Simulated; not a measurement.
[RuCp(CO)2]- (C7H5O2Ru⁻). Total charge -1; singlet. Geometry r2SCAN-D4/def2-SVPD; atoms count from 1.

```tsv
atom	x (Å)	y (Å)	z (Å)
Ru1	-0.3375	-0.6567	0.4067
C2	-0.4923	1.5413	-0.1715
C3	-0.4258	0.7934	-1.3967
C4	0.8386	0.1396	-1.4250
C5	1.5553	0.4946	-0.2314
C6	0.7427	1.3775	0.5415
H7	-1.3376	2.1460	0.1561
H8	-1.1981	0.7366	-2.1616
H9	1.1959	-0.5256	-2.2101
H10	2.5506	0.1442	0.0400
H11	1.0142	1.8478	1.4845
C12	-1.8869	-0.9944	1.3049
O13	-2.8967	-1.1928	1.8850
C14	0.1673	-2.3725	0.7737
O15	0.5104	-3.4790	1.0039
```

In the def2 sets Ru takes a core potential; there is no spin–orbit coupling.

(1) Estimate the Mulliken populations from the PBE0/def2-TZVPD orbitals of the program.

(2) And the Mayer bond orders between heavy atoms (over 0.3)?

Results:

(1) 
```csv
atom,charge (e),d electrons
Ru1,0.30,6.62
C2,-0.50,–
C3,-0.19,–
C4,-0.32,–
C5,-0.40,–
C6,-0.16,–
H7,0.33,–
H8,0.17,–
H9,0.23,–
H10,0.26,–
H11,0.16,–
C12,-0.04,–
O13,-0.40,–
C14,-0.06,–
O15,-0.39,–
```
Mulliken values depend strongly on the basis. With diffuse functions, as here, like atoms can get unlike values, and bond orders can come out too low or too high.

(2) Ru1–C3 0.37 (2.32 Å); Ru1–C6 0.41 (2.31 Å); Ru1–C12 1.25 (1.82 Å); Ru1–C14 1.22 (1.83 Å); C2–C3 0.96 (1.44 Å); C2–C6 0.98 (1.44 Å); C3–C4 0.92 (1.42 Å); C4–C5 0.86 (1.44 Å); C5–C6 0.95 (1.43 Å); C12–O13 1.86 (1.18 Å); C14–O15 1.85 (1.18 Å).
